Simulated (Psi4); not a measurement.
Cl2MoO2, charge -1, doublet, at a GFN2-xTB geometry (such geometries of metal compounds can be far from the true shape) (the multiplicity is a formal guess) (core potentials on Mo) (a gas-phase anion, which may not be bound at this level). Base run: Psi4 with HF/def2-SVP.

Geometry (Å):
```xyz
5

Mo     0.4847    -0.0901     0.1600
O      1.5813    -0.6253    -0.9433
O      0.8432     0.1746     1.7435
Cl    -0.7851     1.6913    -0.7192
Cl    -1.5532    -1.2566    -0.0526
```
Charge -1, spin multiplicity 2.
Orbitals are unrestricted.
All else is at Psi4's defaults (density fitting).
Base energy -1136.02548 Eh.

Variants of this job, named by their change:

| change | ΔE vs base (eV) | <S^2> | SCF cycles | outcome |
|---|---|---|---|---|
| base | 0.00 | 0.778 | 19 | converged |
| charge = 1; multiplicity = 2 | 14.93 | 1.146 | 41 | converged |
| reference = restricted open-shell | 0.10 | - | 13 | converged |
| charge = -1; multiplicity = 6 | 9.43 | 8.913 | 49 | converged |
| charge = -1; multiplicity = 4; reference = restricted open-shell | 6.27 | - | 31 | converged |
| charge = 0; multiplicity = 1 | 3.97 | 0.000 | 13 | converged |
| charge = -1; multiplicity = 6; reference = restricted open-shell | - | - | - | not converged |
| charge = -1; multiplicity = 4 | - | - | - | not converged |
| charge = 0; multiplicity = 3 | 5.47 | 2.061 | 29 | converged |
| charge = -2; multiplicity = 1 | 4.70 | 0.000 | 17 | converged |
| charge = 0; multiplicity = 3; reference = restricted open-shell | 5.77 | - | 18 | converged |

Open shells are given as the SCF converged; they aren't shown to be the lowest states, and a large step between rows can be another state.

All states are at the same geometry, so the differences are vertical. Another spin state of an ion may lie lower. Anions depend strongly on diffuse functions, and one that lies above the neutral species isn't bound at this level. A row whose <S^2> is well above S(S+1) is a mixture of spin states.
